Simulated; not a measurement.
Values are calculated unless marked as measured or tabulated.
All-electron atom: Db V in [Rn] 5f14 6d1. Level of theory: scalar-relativistic Kohn-Sham, PBE, spin-polarised, spherical densities, finite nucleus; open shells are filled with parallel spins first (spin-orbit coupling, left out, can overturn this in heavy ions); Fermi nuclear charge, rms radius 5.96 fm (estimated from 0.836 A^(1/3) + 0.57 fm) (a radial shooting solver on a logarithmic mesh with Libxc functionals).

Normalised radial functions P(r) = r R(r), r in bohr:

| r | 6d down |
|---|---|
| 0.001404 | 0.0000 |
| 0.001635 | 0.0001 |
| 0.001903 | 0.0001 |
| 0.002233 | 0.0001 |
| 0.0026 | 0.0002 |
| 0.003027 | 0.0003 |
| 0.003523 | 0.0005 |
| 0.004135 | 0.0007 |
| 0.004814 | 0.0011 |
| 0.005604 | 0.0015 |
| 0.006524 | 0.0023 |
| 0.007656 | 0.0034 |
| 0.008912 | 0.0050 |
| 0.01038 | 0.0072 |
| 0.01208 | 0.0104 |
| 0.01417 | 0.0151 |
| 0.0165 | 0.0213 |
| 0.01921 | 0.0298 |
| 0.02236 | 0.0411 |
| 0.02624 | 0.0565 |
| 0.03055 | 0.0748 |
| 0.03557 | 0.0966 |
| 0.04141 | 0.1211 |
| 0.04859 | 0.1475 |
| 0.05657 | 0.1696 |
| 0.06585 | 0.1836 |
| 0.07666 | 0.1830 |
| 0.08997 | 0.1595 |
| 0.1047 | 0.1103 |
| 0.1219 | 0.0350 |
| 0.1419 | -0.0588 |
| 0.1666 | -0.1592 |
| 0.1939 | -0.2308 |
| 0.2258 | -0.2528 |
| 0.2628 | -0.2067 |
| 0.3084 | -0.0837 |
| 0.359 | 0.0800 |
| 0.418 | 0.2448 |
| 0.4866 | 0.3582 |
| 0.571 | 0.3746 |
| 0.6648 | 0.2751 |
| 0.7739 | 0.0804 |
| 0.9009 | -0.1681 |
| 1.057 | -0.4325 |
| 1.231 | -0.6396 |
| 1.433 | -0.7724 |
| 1.668 | -0.8170 |
| 1.958 | -0.7732 |
| 2.279 | -0.6647 |
| 2.653 | -0.5174 |
| 3.088 | -0.3597 |
| 3.624 | -0.2131 |
| 4.219 | -0.1116 |
| 4.912 | -0.0496 |
| 5.718 | -0.0183 |
| 6.71 | -0.0050 |
| 7.812 | -0.0011 |

6d down (empty): eigenvalue -37.633 eV, 3 radial nodes at r = 0.129, 0.334, 0.815 bohr, <r> = 1.95 bohr, 90 % of the charge inside 2.86 bohr.

The calculation behind this needed 0.48 s of wall time on one thread (processor not recorded).
